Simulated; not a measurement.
One change: `FC[S][GaH2]` becomes `FCS[SiH3]`.

PBE0-D4/def2-TZVP geometries, multiplicity 1. Each molecule was computed in one conformer, which needn't be the lowest.

Scalar relativity is left out up to krypton.

```json
{"property": "LUMO energy (ωB97M-V/def2-TZVPP) / eV", "`FC[S][GaH2]`": "0.08"}
{"property": "HOMO energy (PBE/def2-TZVPP) / eV", "`FC[S][GaH2]`": "-6.55"}
{"property": "size of the dipole moment (ωB97M-V/def2-TZVPP) / D", "`FC[S][GaH2]`": "1.61"}
{"property": "zero-point energy (PBE0-D4/def2-TZVP) / kJ/mol", "`FC[S][GaH2]`": "120.2"}
{"property": "LUMO energy (B3LYP/def2-TZVPP) / eV", "`FC[S][GaH2]`": "-1.89"}
{"property": "LUMO energy (PBE0/def2-TZVPP) / eV", "`FC[S][GaH2]`": "-1.63"}
```

(1) Give the same properties after the change, and the shifts. (Best estimate.)

Answers

(1) Computed: 
```csv
property,`FCS[SiH3]`,shift
LUMO energy (ωB97M-V/def2-TZVPP) / eV,1.75,1.67
HOMO energy (PBE/def2-TZVPP) / eV,-6.31,0.24
size of the dipole moment (ωB97M-V/def2-TZVPP) / D,1.39,-0.22
zero-point energy (PBE0-D4/def2-TZVP) / kJ/mol,149.9,29.7
LUMO energy (B3LYP/def2-TZVPP) / eV,-0.23,1.66
LUMO energy (PBE0/def2-TZVPP) / eV,-0.01,1.62
```

With PBE0 the HOMO rises by 0.18 eV and the LUMO rises by 1.62 eV, so the gap widens by about 1.44 eV. PBE moves the HOMO by 0.24 eV and ωB97M-V by 0.16 eV. The zero-point energy changes by 29.7 kJ/mol with +3 modes. Dipoles are sizes alone; their direction can turn.

Positive LUMOs are unbound, so they and the gaps depend on the basis.

B3LYP here is the variant with VWN-RPA as its local correlation; programs differ in this.

Wall-clock times of runs on species here (8 to 9 atoms): PBE0-D4/def2-TZVPP single point (2 runs), 1.9 to 3.9 s each; B97M-V/def2-TZVPP single point (2 runs), 6 to 13 s each; wB97M-V/def2-TZVPP single point (2 runs), 7 to 15 s each; PBE0-D4/def2-TZVP relaxation (2 runs), 44 to 54 s each; PBE0-D4/def2-TZVP vibrational analysis (2 runs), 73 s to 2.3 min each. They ran on 2 to 4 threads of Arm Neoverse V1 or Arm Neoverse V2. The hosts were shared, and the program was a development build.
